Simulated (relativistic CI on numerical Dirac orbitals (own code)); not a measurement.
Line list: Electric-dipole lines, Cm²⁹⁺

Calculated at this level of theory: Dirac-Coulomb-Breit CI, KLI orbitals optimised for each configuration, a model potential for QED, unscaled Slater integrals (own radial code, finite nucleus).

Configurations in the expansion (outside the closed core [Kr] 4d10): 4f14.5s2.5p5, 4f14.5s.5p6, 4f14.5s2.5p4.5d, 4f14.5s.5p5.5d, 4f14.5s2.5p4.5f, 4f14.5s2.5p4.5g, 4f14.5s.5p5.5f, 4f13.5s2.5p6, 4f14.5p6.5d, 4f14.5s2.5p4.6s, 4f14.5s.5p4.5d2, 4f14.5s.5p5.5g, 4f14.5s2.5p3.5d.5f, 4f14.5s2.5p4.6p, 4f14.5p6.5f, 4f13.5s2.5p5.5d, 4f14.5p6.6s, 4f14.5s.5p5.6s, 4f14.5s.5p4.5d.6s, 4f14.5s2.5p4.6d, 4f14.5s2.5p3.5f.6s, 4f14.5s.5p5.6p, 4f14.5p6.5g, 4f14.5s2.5p4.6f, 4f14.5s2.5p3.5d2, 4f14.5s2.5p2.5d3, 4f14.5s.5p3.5d3, 4f14.5s2.5p2.5d2.5f, 4f14.5s2.5p2.5d2.5g, 4f14.5s.5p3.5d2.5f, 4f14.5s2.5p3.6s2, 4f14.5s2.5p2.5d.6s2, 4f14.5s.5p3.5d.6s2, 4f14.5s2.5p2.5f.6s2, 4f14.5s2.5p2.5g.6s2, 4f14.5s.5p3.5f.6s2. Double excitations out of closed p, d and f shells are left out; levels of such configurations are missing from the list, as are those of other unlisted configurations, and high levels can miss mixing partners. These lack a partner that the ground configuration has and come out too high: 4f14.5s2.5p4.6s, 4f14.5s.5p5.5g, 4f14.5s2.5p4.6p, 4f13.5s2.5p5.5d, 4f14.5s.5p5.6s.

```csv
λ vac (nm),Lower,Upper,A (s⁻¹),E lower (eV),E upper (eV)
5.6666,4f14.5s2.5p4.5d 4D_5/2 [4],4f14.5s2.5p3.5d2 4D°_3/2 [109],1.77e+12,112.574,331.372
5.6851,4f14.5s2.5p4.5d 2F_7/2 [6],4f14.5s2.5p3.5d2 4F°_7/2 [112],2.55e+12,114.161,332.249
5.7072,4f14.5s2.5p4.5d 4F_9/2 [9],4f14.5s2.5p3.5d2 4D°_7/2 [139],2.13e+12,127.793,345.036
5.7074,4f14.5s2.5p4.5d 4F_9/2 [9],4f14.5s2.5p3.5d2 4G°_11/2 [138],1.45e+12,127.793,345.028
5.7247,4f14.5s2.5p4.5d 2D_5/2 [11],4f14.5s2.5p3.5d2 2F°_5/2 [155],1.75e+12,136.546,353.124
5.7274,4f14.5s2.5p4.5d 2F_7/2 [8],4f14.5s2.5p3.5d2 4P°_5/2 [134],2.28e+12,127.081,343.557
5.7598,4f14.5s2.5p4.5d 2F_7/2 [8],4f14.5s2.5p3.5d2 4F°_9/2 [130],1.49e+12,127.081,342.338
5.7614,4f14.5s2.5p4.5d 2D_5/2 [11],4f14.5s2.5p3.5d2 2F°_7/2 [153],1.77e+12,136.546,351.743
5.7830,4f14.5s2.5p4.5d 2G_9/2 [25],4f14.5s2.5p3.5d2 2H°_11/2 [389],1.65e+12,218.229,432.622
5.7895,4f14.5s2.5p4.5d 2F_7/2 [8],4f14.5s2.5p3.5d2 2G°_7/2 [127],1.10e+12,127.081,341.236
5.8014,4f14.5s2.5p5 2P°_3/2 [1],4f14.5s2.5p4.5d 2S_1/2 [21],2.78e+12,0.000,213.713
5.8043,4f14.5s2.5p5 2P°_3/2 [1],4f14.5s2.5p4.5d 2P_3/2 [20],1.89e+12,0.000,213.606
5.8044,4f14.5s2.5p5 2P°_3/2 [1],4f14.5s2.5p4.5d 2D_5/2 [19],2.15e+12,0.000,213.605
5.8199,4f14.5s2.5p4.5d 4F_9/2 [9],4f14.5s2.5p3.5d2 4G°_11/2 [125],7.51e+11,127.793,340.829
5.8502,4f14.5s2.5p5 2P°_1/2 [2],4f14.5s2.5p4.5d 2D_3/2 [81],1.66e+12,88.933,300.865
5.8733,4f14.5s2.5p4.5d 2D_5/2 [19],4f14.5s2.5p3.5d2 2G°_7/2 [356],2.22e+12,213.605,424.702
6.0086,4f14.5s2.5p4.5d 2F_7/2 [6],4f14.5s2.5p3.5d2 2G°_9/2 [95],7.61e+11,114.161,320.505
6.0407,4f14.5s2.5p4.5d 4D_5/2 [4],4f14.5s2.5p3.5d2 4G°_7/2 [94],8.24e+11,112.574,317.821
7.1294,4f14.5s2.5p4.5d 4D_5/2 [4],4f14.5s.5p5.5d 4F°_7/2 [70],7.26e+11,112.574,286.481
7.2407,4f14.5s2.5p4.5d 4F_5/2 [17],4f14.5s2.5p4.5f 2G°_7/2 [193],1.07e+12,202.229,373.462
7.2503,4f14.5s2.5p4.5d 2G_7/2 [18],4f14.5s2.5p4.5f 2H°_9/2 [194],1.29e+12,203.018,374.024
7.3643,4f14.5s2.5p4.5d 2F_7/2 [6],4f14.5s2.5p4.5f 2G°_9/2 [68],1.09e+12,114.161,282.520
7.8489,4f14.5s2.5p4.5d 4D_7/2 [22],4f14.5s2.5p4.5f 4G°_9/2 [191],9.69e+11,214.152,372.116
7.9896,4f14.5s2.5p4.5d 2G_9/2 [25],4f14.5s2.5p4.5f 2H°_11/2 [192],9.59e+11,218.229,373.411
8.0713,4f14.5s2.5p4.5d 4F_9/2 [9],4f14.5s2.5p4.5f 4G°_11/2 [67],7.60e+11,127.793,281.404
8.2759,4f14.5s2.5p4.5d 2D_5/2 [13],4f14.5s2.5p4.5f 2F°_7/2 [75],8.08e+11,142.589,292.404
8.3887,4f14.5s2.5p5 2P°_1/2 [2],4f14.5s2.5p4.5d 2P_1/2 [34],1.31e+12,88.933,236.732
8.5934,4f14.5s2.5p5 2P°_1/2 [2],4f14.5s2.5p4.5d 2D_3/2 [32],8.47e+11,88.933,233.211
8.6952,4f14.5s2.5p5 2P°_3/2 [1],4f14.5s2.5p4.5d 2D_5/2 [13],7.36e+11,0.000,142.589
8.8477,4f14.5s2.5p5 2P°_3/2 [1],4f14.5s2.5p4.5d 2P_3/2 [12],5.05e+11,0.000,140.131
```

Terms are leading LS components. Brackets give the number of a level in order of energy, since labels repeat. The list gives strong lines, with weight on those to low levels, without lines whose two gauges differ by over a factor of 2.5, among the lowest 400 of 7873 levels, so that lines to higher ones, which can be the strongest, are missing. Levels whose partners in the same complex of configurations lie outside the list can be far off, and so can their lines. Rates are taken at the computed energies, electric ones in the length gauge.

At this charge energies of transitions that change n are usually good to better than 1 %, and those within a shell (Δn = 0) to a few per cent.

LS names give the leading component of a level, which can be under half, so a name can repeat, a term be missing and a line seem to break the LS rules.

Timing: the calculation behind this took 15 s (wall time) on one thread of AMD EPYC 7B13 (Zen 3). The host was shared, so the time is rough.
